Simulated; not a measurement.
`[F][Zn][GaH2]` + dimethylamine → `C[N](C)[GaH2]` + `[F][ZnH]` at 700 K and 1 bar (cleavage of the Ga–Zn bond).

Isolated molecules relaxed with PBE0-D4/def2-TZVP; ΔE leaves out vibrations. CCSD(T)/CBS is the MP2 limit (def2-TZVPP, def2-QZVPP) plus CCSD(T) − MP2 in def2-TZVPP, frozen cores. For Ga outer-core shells are correlated without core-valence functions, which leaves a few kJ/mol of doubt a bond. Scalar relativity is left out up to krypton.

| species | CCSD(T)/CBS energy (Eh) | H − E (kJ/mol) | S (J/(mol·K)) |
| --- | --- | --- | --- |
| `[F][Zn][GaH2]` | -3803.33937 | 91.2 | 387.1 |
| `CNC` | -135.00321 | 296.9 | 352.4 |
| `C[N](C)[GaH2]` | -2059.55128 | 327.7 | 440.6 |
| `[F][ZnH]` | -1878.79355 | 52.0 | 275.4 |

H − E and S are ideal-gas, rigid-rotor, harmonic terms from PBE0-D4/def2-TZVP. 1 Eh = 2625.50 kJ/mol, R = 8.31446 J/(mol·K).

Task: By hand: ΔE, ΔH, ΔS and ΔG.

Result: ΔE = (-2059.55128) + (-1878.79355) − (-3803.33937) − (-135.00321) = -0.00225 Eh = -5.9 kJ/mol. Δ(H − E) = 327.7 + 52.0 − 91.2 − 296.9 = -8.4, so ΔH = -14.3 kJ/mol. ΔS = 440.6 + 275.4 − 387.1 − 352.4 = -23.5 J/(mol·K). ΔG = -14.3 − 700 × (-23.5)/1000 = 2.1 kJ/mol.

Task: By hand: the equilibrium constant, and the temperature at which ΔG would vanish if ΔH and ΔS stayed fixed.

Result: log₁₀ K = −ΔG/(RT ln 10) = -0.2. ΔG = 0 at ΔH/ΔS = 609 K.

TΔS isn't small against ΔH here. The sign of ΔG lies within the doubt. A doubt of 5 kJ/mol in ΔE shifts log₁₀ K by 0.4 here. These are equilibria of isolated gas molecules and say nothing of rates. Largest T1 diagnostic: 0.018 (customary marks: 0.02 for closed shells, 0.045 for open ones).

Wall-clock times of runs on species here (3 to 12 atoms): PBE0-D4/def2-TZVPP single point (4 runs), 0.81 to 3.2 s each on 2 to 4 threads; MP2/def2-QZVPP single point, 12 s on 2 threads; PBE0-D4/def2-TZVP vibrational analysis (4 runs), 9.5 s to 2.8 min each on 2 to 4 threads; CCSD(T)/def2-TZVPP single point (2 runs), 26 s to 3.2 min each on 2 to 4 threads. They ran on various AMD EPYC and Arm Neoverse processors (where recorded). Some hosts were shared with other jobs. The program was a development build.
